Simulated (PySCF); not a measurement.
**29Si chemical shifts**

[PySCF 2.14: shielding tensors at PBE0/pcSseg-1 (GIAO); coordinates at the GFN2-xTB level; no solvent; one averaged value for each set of equivalent atoms; single conformer; non-relativistic Hamiltonian]

Shieldings were converted by a linear fit to measured shifts: 29Si (scatter 8.9 ppm rms, 25.8 ppm with the 6 outliers that the fit left out vs TMS, solution or neat liquid). A few per cent of atoms miss by over 2 rms, more outside the fitted compound classes.

**Question.** Give the 29Si shifts of `F/C([SiH3])=C\[SiH2]O[SiH3]`, `O=C([SiH3])CSC[SiH3]`, `C=C[SiH2]O[SiH2][SiH2]F`, `FC(F)(F)[SiH2]P([SiH3])[SiH3]`.

**Answer.** 
```
                                               compound                           environment  δ (ppm)
     [F:1]/[C:2]([SiH3:3])=[CH:4]\[SiH2:5][O:6][SiH3:7]      Si5: silicon bonded to C, O, 2 H    -37.8
     [F:1]/[C:2]([SiH3:3])=[CH:4]\[SiH2:5][O:6][SiH3:7]         Si7: silicon bonded to O, 3 H    -42.4
     [F:1]/[C:2]([SiH3:3])=[CH:4]\[SiH2:5][O:6][SiH3:7]         Si3: silicon bonded to C, 3 H    -72.6
       [O:1]=[C:2]([SiH3:3])[CH2:4][S:5][CH2:6][SiH3:7]         Si7: silicon bonded to C, 3 H    -67.3
       [O:1]=[C:2]([SiH3:3])[CH2:4][S:5][CH2:6][SiH3:7]         Si3: silicon bonded to C, 3 H    -81.5
       [CH2:1]=[CH:2][SiH2:3][O:4][SiH2:5][SiH2:6][F:7]     Si6: silicon bonded to F, Si, 2 H     -8.5
       [CH2:1]=[CH:2][SiH2:3][O:4][SiH2:5][SiH2:6][F:7]      Si3: silicon bonded to C, O, 2 H    -34.8
       [CH2:1]=[CH:2][SiH2:3][O:4][SiH2:5][SiH2:6][F:7]     Si5: silicon bonded to O, Si, 2 H    -38.1
[F:1][C:2]([F:3])([F:4])[SiH2:5][P:6]([SiH3:7])[SiH3:8]      Si5: silicon bonded to C, P, 2 H    -44.3
[F:1][C:2]([F:3])([F:4])[SiH2:5][P:6]([SiH3:7])[SiH3:8]  Si7/8: silicon bonded to P, 3 H (×2)    -70.5
```

**Question.** Match the shifts -4.4, -55.0, -128.9 ppm to `CC(=S)[C@@H]1CC=C[SiH2]C1`, `CC[C@@](F)(C#N)[SiH2]F`, `CC#C[Si@@H]1C[C@H]1SCC`.

**Answer.** -4.4: CC[C@@](F)(C#N)[SiH2]F (silicon bonded to C, F, 2 H); -55.0: CC(=S)[C@@H]1CC=C[SiH2]C1 (silicon bonded to 2 C, 2 H, in a 6-membered ring); -128.9: CC#C[Si@@H]1C[C@H]1SCC (silicon bonded to 3 C, H, in a 3-membered ring).

Timing: 7 timed runs behind this (PBE0/pcSseg-1 NMR shielding; inputs of 15 to 21 atoms) took 26 to 70 s of wall time each (median 54 s), on one thread of various Arm Neoverse processors. The hosts were shared, so the times are rough.
